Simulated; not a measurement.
Ionisation ladder of nobelium, from No LXVII to No LXXXVIII. Each ion is in the ground configuration listed by NIST, and IE = E(next ion) - E(this ion). All-electron calculation, non-relativistic Kohn-Sham, PBE, spin-polarised, spherical densities, point nucleus; open shells are filled with parallel spins first (spin-orbit coupling, left out, can overturn this in heavy ions); relativity is left out, which matters for an element this heavy. Program: a radial shooting solver on a logarithmic mesh with Libxc functionals.

species	configuration	E (hartree)	IE, Delta-SCF (eV)	-e(HOMO) (eV)	HOMO	<r> HOMO (bohr)	IE, NIST (eV)	kind	error (eV)
No LXVII	[Kr]	-29030.4174	4728.1	4688.3	4p	0.280	4850	theory	-121.9
No LXVIII	[Ar] 3d10 4s2 4p5	-28856.6633	4807.2	4767.8	4p down	0.279	4930	theory	-122.8
No LXIX	[Ar] 3d10 4s2 4p4	-28680.0019	4885.3	4846.5	4p down	0.278	5030	theory	-144.7
No LXX	[Ar] 3d10 4s2 4p3	-28500.4696	4986.4	4946.0	4p up	0.277	5110	theory	-123.6
No LXXI	[Ar] 3d10 4s2 4p2	-28317.2230	5066.7	5026.7	4p up	0.276	5750	theory	-683.3
No LXXII	[Ar] 3d10 4s2 4p1	-28131.0236	5146.0	5106.6	4p up	0.275	5850	theory	-704.0
No LXXIII	[Ar] 3d10 4s2	-27941.9099	5356.3	5318.0	4s	0.280	6110	theory	-753.7
No LXXIV	[Ar] 3d10 4s1	-27745.0693	5442.5	5403.9	4s up	0.279	6210	theory	-767.5
No LXXV	[Ar] 3d10	-27545.0626	9703.2	9609.4	3d	0.121	9680	theory	+23.2
No LXXVI	[Ar] 3d9	-27188.4777	9891.3	9797.1	3d down	0.120	9860	theory	+31.3
No LXXVII	[Ar] 3d8	-26824.9802	10080.0	9985.6	3d down	0.119	10060	theory	+20.0
No LXXVIII	[Ar] 3d7	-26454.5463	10269.2	10174.6	3d down	0.119	10270	theory	-0.8
No LXXIX	[Ar] 3d6	-26077.1607	10458.5	10363.8	3d down	0.118	10470	theory	-11.5
No LXXX	[Ar] 3d5	-25692.8195	10703.3	10605.7	3d up	0.117	10660	theory	+43.3
No LXXXI	[Ar] 3d4	-25299.4813	10898.9	10801.0	3d up	0.117	11200	theory	-301.1
No LXXXII	[Ar] 3d3	-24898.9523	11095.2	10997.0	3d up	0.116	11410	theory	-314.8
No LXXXIII	[Ar] 3d2	-24491.2105	11291.9	11193.5	3d up	0.116	11630	theory	-338.1
No LXXXIV	[Ar] 3d1	-24076.2424	11488.5	11390.2	3d up	0.115	11840	theory	-351.5
No LXXXV	[Ar]	-23654.0467	12021.9	11938.6	3p	0.134	12420	theory	-398.1
No LXXXVI	[Ne] 3s2 3p5	-23212.2495	12187.3	12105.0	3p down	0.134	12600	theory	-412.7
No LXXXVII	[Ne] 3s2 3p4	-22764.3742	12349.8	12269.2	3p down	0.134	12800	theory	-450.2
No LXXXVIII	[Ne] 3s2 3p3	-22310.5272	12564.7	12480.1	3p up	0.133	12980	theory	-415.3

Reference values: NIST Atomic Spectra Database (exp. = measured, semi-emp. = semi-empirical, theory = theoretical value adopted there). The ionisation energy per charge of the ion left behind rises most, in proportion, at No LXXV ([Ar] 3d10), from 73.547 to 129.38 eV. Relativity is left out here, which matters for elements this heavy. Open shells are spherical and high-spin; term and fine-structure splittings are not resolved.

Time and hardware: 23 timed runs behind this needed 0.07 to 0.14 s of wall time each (median 0.09 s), on one thread (processor not recorded).
